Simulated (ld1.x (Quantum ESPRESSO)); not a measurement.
Building the PAW potential for holmium (LDA (PZ), scalar-relativistic).

ld1.x (Quantum ESPRESSO) 7.5 was run on this input:

```
&input
   title='Ho', zed=67., rel=1, dft='PZ', iswitch=3,
   config='[Xe] 4f11 5d0 6s1 6p0',
   nld=4, rlderiv=2.90, eminld=-6.0, emaxld=5.0, deld=0.02
 /
 &inputp
   pseudotype=3, lpaw=.true., tm=.true., lloc=-1, rcloc=1.20,
   nlcc=.true., new_core_ps=.true., rcore=0.90,
   which_augfun='BESSEL', rmatch_augfun=0.70,
   file_pseudopw='Ho.UPF', file_wfcaegen='ae.wfc', file_wfcncgen='nc.wfc', file_beta='beta', file_chi='chi', file_wfcusgen='us.wfc'
 /
8
5S  1  0   2.00   0.00  1.65  1.95  0.0
6S  2  0   1.00   0.00  1.65  1.95  0.0
5P  2  1   6.00   0.00  2.00  2.30  0.0
6P  3  1   0.00   0.00  2.00  2.30  0.0
5D  3  2   0.00   0.00  2.05  2.65  0.0
5D  3  2   0.00   0.90  2.05  2.65  0.0
4F  4  3  11.00   0.00  0.70  1.00  0.0
4F  4  3   0.00   1.65  0.70  1.00  0.0
 &test
   configts(1)='4f11 5s2 5p6 5d0 6s1 6p0'
 /
```

Command:

```bash
ld1.x < Ho.in > Ho.out
```

Output (shortened: banner, matrices, multipoles, cross overlaps and the repeated all-electron block are left out):

```
Program LD1 v.7.5
     --------------------------- All-electron run ----------------------------

     Ho
     scalar relativistic calculation

     atomic number is 67.00
     dft =PZ   lsd =0 sic =0 latt =0  beta=0.20 tr2=1.0E-14
     Exchange-correlation= PZ
                           (   1   1   0   0   0   0   0)
     mesh =1265 r(mesh) =  99.01857 a.u. xmin = -7.00 dx = 0.01250
     1 Ry =  13.60569312 eV, c = 137.03599908

     n l     nl                  e(Ry)          e(Ha)          e(eV)
     1 0     1S 1( 2.00)     -4076.0174     -2038.0087    -55457.0425
     2 0     2S 1( 2.00)      -682.2620      -341.1310     -9282.6481
     2 1     2P 1( 6.00)      -604.7149      -302.3574     -8227.5650
     3 0     3S 1( 2.00)      -152.7123       -76.3561     -2077.7566
     3 1     3P 1( 6.00)      -129.0178       -64.5089     -1755.3766
     4 0     4S 1( 2.00)       -30.5084       -15.2542      -415.0882
     4 1     4P 1( 6.00)       -22.7072       -11.3536      -308.9478
     3 2     3D 1(10.00)       -98.8990       -49.4495     -1345.5890
     5 0     5S 1( 2.00)        -4.2032        -2.1016       -57.1871
     5 1     5P 1( 6.00)        -2.3988        -1.1994       -32.6376
     4 2     4D 1(10.00)       -12.1704        -6.0852      -165.5867
     4 3     4F 1(11.00)        -0.7313        -0.3656        -9.9493
     5 2     5D 1( 0.00)        -0.5175        -0.2587        -7.0403
     6 0     6S 1( 1.00)        -0.6782        -0.3391        -9.2275
     6 1     6P 1( 0.00)        -0.4113        -0.2057        -5.5961

     final scf error:  8.6E-15 reached in  31 iterations

     Etot =  -25216.064840 Ry,  -12608.032420 Ha, -343082.039983 eV

     Ekin =   27267.314424 Ry,   13633.657212 Ha,  370990.712342 eV
     Encl =  -61782.971997 Ry,  -30891.485998 Ha, -840600.157213 eV
     Eh   =    9823.614236 Ry,    4911.807118 Ha,  133657.080657 eV
     Exc  =    -524.021504 Ry,    -262.010752 Ha,   -7129.675770 eV

     normalization and overlap integrals

     s(1S/1S) =  1.000000  <r> =   0.0208  <r2> =    0.0006  r(max) =   0.0132
     s(2S/2S) =  1.000000  <r> =   0.0881  <r2> =    0.0092  r(max) =   0.0749
     s(2P/2P) =  1.000000  <r> =   0.0781  <r2> =    0.0074  r(max) =   0.0605
     s(3S/3S) =  1.000000  <r> =   0.2301  <r2> =    0.0605  r(max) =   0.2113
     s(3P/3P) =  1.000000  <r> =   0.2290  <r2> =    0.0608  r(max) =   0.2086
     s(4S/4S) =  1.000000  <r> =   0.5191  <r2> =    0.3043  r(max) =   0.4821
     s(4P/4P) =  1.000000  <r> =   0.5504  <r2> =    0.3449  r(max) =   0.5068
     s(3D/3D) =  1.000000  <r> =   0.2079  <r2> =    0.0508  r(max) =   0.1687
     s(5S/5S) =  1.000000  <r> =   1.2757  <r2> =    1.8351  r(max) =   1.1278
     s(5P/5P) =  1.000000  <r> =   1.5188  <r2> =    2.6318  r(max) =   1.2941
     s(4D/4D) =  1.000000  <r> =   0.5968  <r2> =    0.4138  r(max) =   0.5196
     s(4F/4F) =  1.000000  <r> =   0.8494  <r2> =    0.9986  r(max) =   0.5196
     s(5D/5D) =  1.000000  <r> =   2.7722  <r2> =    9.2938  r(max) =   2.0043
     s(6S/6S) =  1.000000  <r> =   3.6245  <r2> =   14.7828  r(max) =   3.1434
     s(6P/6P) =  1.000000  <r> =   4.6887  <r2> =   24.7538  r(max) =   4.0870

     ------------------------ End of All-electron run ------------------------

     --------------------- Generating PAW atomic setup --------------------

      Generating local potential from pseudized AE potential:
      Matching radius rcloc =   1.2000

      Local pseudo, rcloc= 1.186 Estimated cut-off energy=    17.55 Ry

      Computing core charge for nlcc:

       r > 0.90 : true rho core
      Core charge pseudized with two Bessel functions
      Integrated core pseudo-charge :  20.95
      Wfc-us  5S rcutus= 1.955  Estimated cut-off energy=    14.20 Ry
      Wfc-us  6S rcutus= 1.955  Estimated cut-off energy=    28.32 Ry
      Wfc-us  5P rcutus= 2.329  Estimated cut-off energy=    15.61 Ry
      Wfc-us  6P rcutus= 2.329  Estimated cut-off energy=    28.77 Ry
      Wfc-us  5D rcutus= 2.639  Estimated cut-off energy=    16.28 Ry
      Wfc-us  5D rcutus= 2.639  Estimated cut-off energy=    26.72 Ry
      Wfc-us  4F rcutus= 0.995  Estimated cut-off energy=   158.62 Ry
      Wfc-us  4F rcutus= 0.995  Estimated cut-off energy=   185.31 Ry

     Required augmentation: BESSEL   radius:    0.700000
     Suggested rho cutoff for augmentation: 314.26 Ry

     Estimated PAW energy = -813.059087 Ryd

     ------------------- End of pseudopotential generation -------------------

     Computing logarithmic derivative in   2.89816
     Computing logarithmic derivative in   2.89816
     Computing the partial wave expansion
     R is outside the sphere for l=    0 j= 0.00
     R is outside the sphere for l=    0 j= 0.00
     R is outside the sphere for l=    1 j= 0.00
     R is outside the sphere for l=    1 j= 0.00
     R is outside the sphere for l=    2 j= 0.00
     R is outside the sphere for l=    2 j= 0.00
     R is outside the sphere for l=    3 j= 0.00
     R is outside the sphere for l=    3 j= 0.00

     ---------------------- Testing the pseudopotential ----------------------

     Ho
     scalar relativistic calculation

     atomic number is 67.00   valence charge is 21.00
     dft = SLA  PZ   NOGX NOGC   lsd =0 sic =0 latt =0  beta=0.20 tr2=1.0E-14
     mesh =1265 r(mesh) =  99.01857 xmin = -7.00 dx = 0.01250

     n l     nl             e AE (Ry)        e PS (Ry)    De AE-PS (Ry)
     4 3     4F   1(11.00)       -0.73126       -0.73108       -0.00018
     1 0     5S   1( 2.00)       -4.20317       -4.20313       -0.00004
     2 1     5P   1( 6.00)       -2.39882       -2.39874       -0.00007
     3 2     5D   1( 0.00)       -0.51745       -0.51743       -0.00002
     2 0     6S   1( 1.00)       -0.67821       -0.67821        0.00001
     3 1     6P   1( 0.00)       -0.41131       -0.41132        0.00002

     eps = 9.5E-16  iter = 20

     Etot =  -25216.064840 Ry,  -12608.032420 Ha, -343082.039983 eV
     Etotps =  -813.058987 Ry,    -406.529494 Ha,  -11062.231072 eV

     Ekin =     638.275941 Ry,     319.137971 Ha,    8684.186585 eV
     Encl =   -1244.137174 Ry,    -622.068587 Ha,  -16927.348592 eV
     Ehrt =     316.824455 Ry,     158.412227 Ha,    4310.616307 eV
     Ecxc =    -524.022209 Ry,    -262.011105 Ha,   -7129.685372 eV
     (Ecc =     -70.438848 Ry,     -35.219424 Ha,    -958.369344 eV)

     ---------------------- End of pseudopotential test ----------------------
```

Note: ghost state, extra bound levels that the all-electron valence spectrum of the same l lacks: s at -1788.8 eV (p not tested). A true bound ghost makes a file unfit for plane-wave use. Its overlap operator is not positive definite in a basis up to 400 Ry (lowest eigenvalue p -0.28), so the file is unfit for use: the generalised eigenproblem breaks down once the basis is large enough, and its test numbers describe a broken file.

Generation and configuration tests took about 3.1 s on one core of a shared server CPU.

Transferability test of the new file with ld1.x, input:

```
&input
   title='Ho', zed=67., rel=1, dft='PZ', iswitch=2,
   config='[Xe] 4f11 5d0 6s1 6p0'
 /
 &test
   file_pseudo='Ho.UPF', nconf=10,
   configts(1)='4f11 5s2 5p6 5d0 6s1 6p0',
   configts(2)='4f11 5s2 5p6 5d0 6s2 6p0',
   configts(3)='4f11 5s2 5p6 5d0 6s0 6p0',
   configts(4)='4f10 5s2 5p6 5d0 6s0 6p0',
   configts(5)='4f11 5s2 5p5 5d0 6s2 6p0',
   configts(6)='4f10 5s2 5p6 5d0 6s2 6p0',
   configts(7)='4f10 5s2 5p6 5d1 6s2 6p0',
   configts(8)='4f11 5s2 5p6 5d0 6s0 6p2',
   configts(9)='4f11 5s2 5p6 5d0 6s1 6p0', lsdts(9)=1,
   configts(10)='4f11 5s2 5p6 5d0 6s2 6p0', lsdts(10)=1
 /
```

```bash
ld1.x < Ho.test.in > Ho.test.out
```

Pseudopotential blocks of its output, shortened (energy terms left out):

```
     ---------------------- Testing the pseudopotential ----------------------

     n l     nl             e AE (Ry)        e PS (Ry)    De AE-PS (Ry)
     4 3     4F   1(11.00)       -0.73126       -0.73108       -0.00018
     1 0     5S   1( 2.00)       -4.20317       -4.20313       -0.00004
     2 1     5P   1( 6.00)       -2.39882       -2.39874       -0.00007
     3 2     5D   1( 0.00)       -0.51745       -0.51743       -0.00002
     2 0     6S   1( 1.00)       -0.67821       -0.67821        0.00001
     3 1     6P   1( 0.00)       -0.41131       -0.41132        0.00002

     eps = 2.5E-15  iter = 20

     Etot =  -25216.064840 Ry,  -12608.032420 Ha, -343082.039985 eV
     Etotps =  -813.058987 Ry,    -406.529494 Ha,  -11062.231074 eV

     ---------------------- End of pseudopotential test ----------------------

          ---------------------- Testing the pseudopotential ----------------------

     n l     nl             e AE (Ry)        e PS (Ry)    De AE-PS (Ry)
     4 3     4F   1(11.00)       -0.24670       -0.25313        0.00643  !
     1 0     5S   1( 2.00)       -3.71342       -3.71064       -0.00278
     2 1     5P   1( 6.00)       -1.91073       -1.91248        0.00175
     3 2     5D   1( 0.00)       -0.08885       -0.08953        0.00068
     2 0     6S   1( 2.00)       -0.28998       -0.28961       -0.00037
     3 1     6P   1( 0.00)       -0.08797       -0.08787       -0.00010

     eps = 2.7E-15  iter = 26

     Etot =  -25216.544618 Ry,  -12608.272309 Ha, -343088.567697 eV
     Etotps =  -813.538707 Ry,    -406.769354 Ha,  -11068.757992 eV
     dEtot_ae =      -0.479778 Ry
     dEtot_ps =      -0.479720 Ry,   Delta E=      -0.000058 Ry

     ---------------------- End of pseudopotential test ----------------------

          ---------------------- Testing the pseudopotential ----------------------

     n l     nl             e AE (Ry)        e PS (Ry)    De AE-PS (Ry)
     4 3     4F   1(11.00)       -1.29285       -1.28172       -0.01112  !
     1 0     5S   1( 2.00)       -4.77206       -4.77676        0.00470
     2 1     5P   1( 6.00)       -2.96333       -2.96109       -0.00224
     3 2     5D   1( 0.00)       -1.00718       -1.00642       -0.00076
     2 0     6S   1( 0.00)       -1.08087       -1.08332        0.00245
     3 1     6P   1( 0.00)       -0.73993       -0.74368        0.00374

     eps = 2.5E-15  iter = 35

     Etot =  -25215.181323 Ry,  -12607.590661 Ha, -343070.019120 eV
     Etotps =  -812.174160 Ry,    -406.087080 Ha,  -11050.192388 eV
     dEtot_ae =       0.883517 Ry
     dEtot_ps =       0.884827 Ry,   Delta E=      -0.001310 Ry

     ---------------------- End of pseudopotential test ----------------------
```

The test run then stopped with an error in new_paw_hamiltonian: “negative rho”.
